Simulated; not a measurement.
Species: Ra24+. Configuration: [Kr] 4d10 4f14 5s2 5p2. Method: non-relativistic Kohn-Sham, TPSS, spin-polarised, spherical densities, point nucleus; open shells are filled with parallel spins first (spin-orbit coupling, left out, can overturn this in heavy ions); meta-GGA in the generalised Kohn-Sham scheme; relativity is left out, which matters for an element this heavy; computed with a radial shooting solver on a logarithmic mesh with Libxc functionals.

Radial electron density D(r) = 4 pi r^2 rho(r):

r (bohr),D(r) (e/bohr),spin D(r)
0.002165,19.78,0.0000466
0.002461,24.26,0.000111
0.00282,29.90,0.000232
0.003205,36.10,0.000428
0.003672,43.66,0.000779
0.004207,52.19,0.00137
0.004781,60.98,0.00227
0.005477,70.90,0.00380
0.006275,81.04,0.00625
0.007132,90.30,0.00981
0.008171,99.23,0.0156
0.009362,106.5,0.0243
0.01064,111.3,0.0363
0.01219,113.8,0.0544
0.01397,113.5,0.0796
0.01587,111.2,0.111
0.01819,107.9,0.153
0.02083,105.3,0.204
0.02368,105.5,0.256
0.02713,110.1,0.309
0.03108,119.8,0.349
0.03533,132.4,0.360
0.04047,146.8,0.331
0.046,157.3,0.261
0.0527,161.7,0.152
0.06038,157.8,0.0438
0.06862,148.7,-0.00645
0.07862,138.9,0.0505
0.09007,135.3,0.239
0.1024,140.0,0.481
0.1173,149.7,0.674
0.1344,155.2,0.651
0.1527,149.1,0.399
0.175,130.7,0.0629
0.2005,109.4,-0.0204
0.2278,97.68,0.327
0.261,98.85,0.980
0.2991,106.9,1.40
0.3399,108.8,1.17
0.3894,96.91,0.423
0.4461,73.53,-0.0332
0.5071,49.86,0.482
0.5809,30.62,1.99
0.6603,19.62,3.47
0.7564,12.78,4.07
0.8667,7.936,3.37
0.985,4.328,2.10
1.128,1.766,0.929
1.293,0.5292,0.295
1.469,0.1228,0.0719
1.684,0.01754,0.0108
1.929,0.001588,0.00103
2.192,0.0001037,0.0000702

D(r) has 4 maxima, at r = 0.0129, 0.0527, 0.134, 0.327 bohr, and minima at 0.0220, 0.0886, 0.241 bohr, inside which lie 1.92, 11.38, 31.10 electrons.

Timing: the calculation behind this took 0.24 s on one thread (processor not recorded).
